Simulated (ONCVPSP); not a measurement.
How hard is this Pa (Z = 91) ONCV potential?

protactinium (Pa), optimised norm-conserving Vanderbilt (ONCV), made with ONCVPSP 4.0.1 (PBEsol, scalar-relativistic). Core [Xe] 4f14, reference 5d10 5f2 6s2 6p6 6d1 7s1 (charge +1). Waves: 6s+7s: rc 2.70 bohr, ncon 3, nbas 7, qcut 3.9 1/bohr, 2 projectors; 6p: rc 2.60 bohr, ncon 4, nbas 8, qcut 5.8 1/bohr, 2 projectors, debl 0.4 Ha; 5d+6d: rc 1.68 bohr, ncon 4, nbas 9, qcut 10.4 1/bohr, 2 projectors; 5f: rc 1.75 bohr, ncon 4, nbas 9, qcut 11.5 1/bohr, 2 projectors, debl 4 Ha. Local part: polynomial inside 0.95 bohr (lpopt 5, dvloc0 0 Ha). Core correction: Teter function fitted to the true core (icmod 2), fcfact 0.65.

In the p channel the program set the typed energies aside and used -1.043, 0.250 Ha.

For each optimised wave give the share of its norm inside rc, the residual kinetic energy above qcut (Ha) and the cutoffs (Ha) for errors of 10, 1, 0.1 and 0.01 mHa per electron.

```json
{"wave": "6s", "norm inside rc": "0.982", "residual KE": "8.3e-06", "10 mHa": "2.2", "1 mHa": "3.0", "0.1 mHa": "6.0", "0.01 mHa": "7.7"}
{"wave": "7s", "norm inside rc": "0.159", "residual KE": "4.4e-05", "10 mHa": "2.1", "1 mHa": "5.0", "0.1 mHa": "7.1", "0.01 mHa": "17.3"}
{"wave": "6p", "norm inside rc": "0.884", "residual KE": "7.4e-08", "10 mHa": "5.1", "1 mHa": "9.7", "0.1 mHa": "12.1", "0.01 mHa": "13.8"}
{"wave": "p projector 2", "norm inside rc": "0.071", "residual KE": "2.4e-07", "10 mHa": "3.2", "1 mHa": "9.1", "0.1 mHa": "12.1", "0.01 mHa": "14.1"}
{"wave": "5d", "norm inside rc": "0.981", "residual KE": "7.5e-08", "10 mHa": "31.6", "1 mHa": "37.8", "0.1 mHa": "42.9", "0.01 mHa": "47.1"}
{"wave": "6d", "norm inside rc": "0.087", "residual KE": "5.3e-08", "10 mHa": "26.1", "1 mHa": "34.0", "0.1 mHa": "40.5", "0.01 mHa": "45.8"}
{"wave": "5f", "norm inside rc": "0.683", "residual KE": "6.3e-09", "10 mHa": "34.5", "1 mHa": "42.3", "0.1 mHa": "48.8", "0.01 mHa": "54.1"}
{"wave": "f projector 2", "norm inside rc": "0.099", "residual KE": "6.1e-08", "10 mHa": "36.2", "1 mHa": "44.9", "0.1 mHa": "51.8", "0.01 mHa": "57.2"}
```

The occupied waves need 42 Ha and 49 Ha for 1 and 0.1 mHa. Note: ghosts flagged at negative energy: s at -360.2 eV, p at -219.1 eV, d at -502.3 eV; GHOST(+) flagged for s at 31.5 eV. A true bound ghost makes a file unfit for plane-wave use.

Time and hardware: the ONCVPSP run behind this needed 6.7 s (wall time) on one thread (processor not recorded).
